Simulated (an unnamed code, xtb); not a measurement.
One start, two levels: C2H8F2Si2 (intended: SMILES C[Si@@H](F)[SiH2]CF), bond Si2-F3 stretched by 0.9 A.

```xyz
14

C      0.1821     2.1326    -1.2610
Si    -0.6929     0.7741    -0.3274
F     -2.3339    -0.4450    -1.9114
Si     0.8143    -0.6808     0.4445
C     -0.0549    -2.0386     1.3853
F     -0.9145    -2.7106     0.5378
H      0.8868     2.6533    -0.5806
H     -0.5648     2.8569    -1.6454
H      0.7442     1.6940    -2.1109
H     -1.4365     1.3527     0.8012
H      1.7476     0.0168     1.3412
H      1.5570    -1.2610    -0.6839
H     -0.6317    -1.5965     2.2234
H      0.6971    -2.7480     1.7872
```
Charge 0, spin multiplicity 1.

With GFN2-xTB (xtb 6.7.1) the first stationary point (very flat minimum (lowest mode 17 cm⁻¹; its symmetry is not resolved)) lies 292.7 kJ/mol below the start; the intended bonds are there; point group C1.

### Question
What does PBE-D3(BJ)/def2-TZVP, restricted in the unnamed code give from the same start?

### Answer
The same connectivity: the first stationary point (minimum) lies 337.2 kJ/mol below the start; the intended bonds are there; point group C1.
Distances (Å): C1–Si2 1.871, C1–H7 1.101, C1–H8 1.100, C1–H9 1.099, Si2–F3 1.628, Si2–Si4 2.356, Si2–H10 1.500, Si4–C5 1.913, Si4–H11 1.503, Si4–H12 1.498, C5–F6 1.410, C5–H13 1.103, C5–H14 1.103; angles (°): Si2–C1–H7 109.9, Si2–C1–H8 110.6, Si2–C1–H9 111.4, H7–C1–H8 108.2, H7–C1–H9 108.2, H8–C1–H9 108.5, C1–Si2–F3 108.7, C1–Si2–Si4 112.1, C1–Si2–H10 110.1, F3–Si2–Si4 109.3, F3–Si2–H10 106.9, Si4–Si2–H10 109.6, Si2–Si4–C5 112.1, Si2–Si4–H11 108.6 (the first ones only).  Bonds are judged by distance (1.2 times the sum of covalent radii, 1.32 for bridging hydrogen, 1.5 where pieces are held stiffly; atoms across a flat four-ring of two O, N, S or halogen bridges, and doubly bridged s-block atoms, are not joined).
